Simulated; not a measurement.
A rate constant, worked out

An elementary step of GaH₃O, closed shell (GaH₃O ([OH][GaH2]) → GaHO ([O][GaH]) + H₂; Ga–H, O–H broken or loosened, H–H formed or tightened). The start structure is the reactant molecule, and the electronic barrier above it is 3.038 eV by CCSD(T) at an estimated basis limit (MP2 extrapolated from triple and quadruple zeta, plus CCSD(T) − MP2 in triple zeta). Basis: def2-TZVPP and def2-QZVPP; cores frozen in the correlated methods. Filled d shells of the heavier atoms are correlated. The def2 sets are not built for correlating such inner shells, so the correlated values are less sure here. Extrapolation: Hartree–Fock as exp(−7.88 √X), correlation as X^−2.97. Harmonic wavenumbers at PBE0-D4/def2-TZVP, in cm⁻¹:

Start: 470, 487, 623, 686, 741, 845, 1983, 2027, 3906.

Saddle: 1391i, 474, 566, 686, 888, 1125, 1692, 2082, 2094.

**Question.** Work out the transition-state-theory rate constant at 400 K from these numbers alone (harmonic vibrations; rotation, path degeneracy and anharmonicity left out), and the Wigner tunnelling factor. Use 1 cm⁻¹ = 1.2398 × 10⁻⁴ eV and k_B = 8.617 × 10⁻⁵ eV/K.

**Answer.** Zero-point energies, half the sums: start 11768/2 cm⁻¹ = 0.7295 eV; saddle, real modes only, 9607/2 cm⁻¹ = 0.5956 eV.
Barrier with zero-point energy: 3.038 + 0.5956 − 0.7295 = 2.9041 eV.
k_BT = 0.03447 eV, so the barrier is 84.25 k_BT.
Vibrational partition functions from the zero-point level, ln q = −Σ ln(1 − exp(−hν/k_BT)): start 0.718, saddle 0.492.
k = (k_BT/h) exp(ln q‡ − ln q) exp(−E0/k_BT), with log₁₀(k_BT/h in s⁻¹) = 12.92: log₁₀ k = 12.92 + (-0.226 − 84.25)/2.3026 = -23.77, so k ≈ 2 × 10^(-24) s⁻¹.
Wigner factor: 1 + (hν‡/k_BT)²/24 = 1 + (5.00)²/24 = 2.04, too large for this simple formula to be trusted. A change of 1 kcal/mol (0.043 eV) in the barrier would change k by a factor of 3.5 at this temperature.

The T1 diagnostic stays at or below 0.027. The T1 diagnostic is large here, which may signal multireference character or strong orbital relaxation, so CCSD(T) is less sure.

Labels in which every atom is bracketed show which atoms are joined, not bond orders.

For scale, one of the runs: CCSD(T)/def2-TZVPP, 121 basis functions, launched by `dft run in.yaml --threads 2 --pin off --events-out ev --progress --plain --max-ram 4352MiB`. Hardware: 2 CPU threads, shared host. Wall time about 9 s.
